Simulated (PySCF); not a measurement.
CF$_{2}$, singlet, at a GFN2-xTB geometry.

Input for PySCF:
```python
from pyscf import gto, scf, dft, solvent

mol = gto.Mole()
mol.atom = '''
    F    -1.034387   -0.205690    0.027185
    C    -0.003952    0.589579    0.034005
    F     1.037022   -0.187362   -0.049854
'''
mol.basis = '6-31+g*'
mol.charge = 0
mol.spin = 0
mol.verbose = 4
mol.build()

mf = dft.RKS(mol)
mf.xc = 'm062x'
mf = mf.PCM()
mf.with_solvent.method = 'IEF-PCM'
mf.with_solvent.eps = 7.4257
mf.with_solvent.lebedev_order = 41
mf.kernel()
mf.analyze()
```

Question: Predict the total energy from M062X/6-31+G*, IEF-PCM(tetrahydrofuran) (PySCF).

Answer: -237.6254 Eh

Question: What is the computed HOMO energy (M062X/6-31+G*, IEF-PCM(tetrahydrofuran))?

Answer: -10.32 eV

Question: What dipole moment does M062X/6-31+G*, IEF-PCM(tetrahydrofuran) give?

Answer: 0.56 D

Question: What nuclear repulsion energy does M062X/6-31+G*, IEF-PCM(tetrahydrofuran) give?

Answer: 64.5844 Eh
